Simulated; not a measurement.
Reactions of CH$_{7}$BN$_{2}$O (`NB(N)CO`).

Gas-phase electronic energies from the program, PBE0-D4/def2-TZVP geometries. CCSD(T)/CBS adds triple-zeta CCSD(T) − MP2 to the extrapolated MP2 energy (def2 sets, frozen cores). This one scheme is used for every species. Functionals use def2-TZVPP. For Br, Ge, Se outer-core shells are correlated without core-valence functions, which leaves a few kJ/mol of doubt a bond. Scalar relativity is left out up to krypton. One conformer a species, not always the lowest.

```
                                                       reaction  r2SCAN-D4 (kJ/mol)
                             `NB(N)CO` + CH₃OH → `COCO` + `NBN`                  19
         `NB(N)CO` + `[OH][Ge][F]` → `NB(O)CO` + `[NH2][Ge][F]`                   4
                                 `NB(N)CO` + H₂ → CH₃OH + `NBN`                 -21
            `NB(N)CO` + `[SeH]C1CO1` → `NB([SeH])CO` + `NC1CO1`                  14
  `NB(N)CO` + `CC(C)[CH2][AlH2]` → `N[B](N)[AlH2]` + `CC(C)CCO`                  48
                      `NB(N)CO` + `ClBBr` → `NB(Cl)CO` + `NBBr`                 -59
                             `NB(N)CO` + H–F → `NB(N)F` + CH₃OH                -140
`NB(N)CO` + `CC(C)[O][Zn][F]` → `CC(C)OB(N)N` + `O[CH2][Zn][F]`                 -50
```

(1) Give the CCSD(T)/CBS values in the same order. (Estimate.)

Largest T1 diagnostic: 0.016, for `CC(C)[O][Zn][F]`.

## Answers

(1) Computed: 24, 3, -24, 15, 46, -58, -131, -43 kJ/mol.

Wall-clock times of runs on species here (2 to 18 atoms): PBE0-D4/def2-TZVPP single point (22 runs), 0.05 to 12 s each on 2 to 4 threads, plus one NVIDIA H100 GPU for 3 of the runs; PBE0-D4/def2-TZVP vibrational analysis (16 runs), 0.15 s to 8.3 min each on 2 to 4 threads. They ran on various AMD EPYC and Arm Neoverse processors (where recorded). Some hosts and some GPUs were shared, and the program was a development build.
